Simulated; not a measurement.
Results of a calculation; reference values are marked as such.
Species: neutral silver. Configuration: [Kr] 4d10 5s1. Level of theory: scalar-relativistic Kohn-Sham, r2SCAN, spin-polarised, spherical densities, finite nucleus; open shells are filled with parallel spins first (spin-orbit coupling, left out, can overturn this in heavy ions); meta-GGA in the generalised Kohn-Sham scheme; Fermi nuclear charge, rms radius 4.5454 fm (a radial shooting solver on a logarithmic mesh with Libxc functionals).

Radial electron density D(r) = 4 pi r^2 rho(r):

```
   r/bohr * D(r) (the largest magnitude, 74.9, reaches the edge; | marks zero)
 0.001065 |*
 0.001432 | *
 0.001911 |  *
 0.002569 |    *
 0.003453 |      *
 0.004606 |          *
 0.006193 |                *
  0.00826 |                       *
   0.0111 |                                *
  0.01493 |                                       *
  0.01991 |                                           *
  0.02677 |                                          *
  0.03599 |                                      *
  0.04801 |                                     *
  0.06455 |                                             *
  0.08678 |                                                      *
   0.1157 |                                                    *
   0.1556 |                                        *
   0.2075 |                                     *
    0.279 |                                            *
   0.3752 |                                   *
   0.5004 |                 *
   0.6727 |           *
   0.9045 |             *
    1.206 |         *
    1.622 |    *
    2.181 | *
    2.908 |*
     3.91 *
    5.215 *
    7.012 *
    9.427 *
```

D(r) has 4 maxima, at r = 0.0219, 0.0963, 0.288, 0.876 bohr, and minima at 0.0433, 0.189, 0.646 bohr, inside which lie 2.01, 11.17, 29.00 electrons.

The calculation behind this needed 0.22 s of wall time on one thread (processor not recorded).
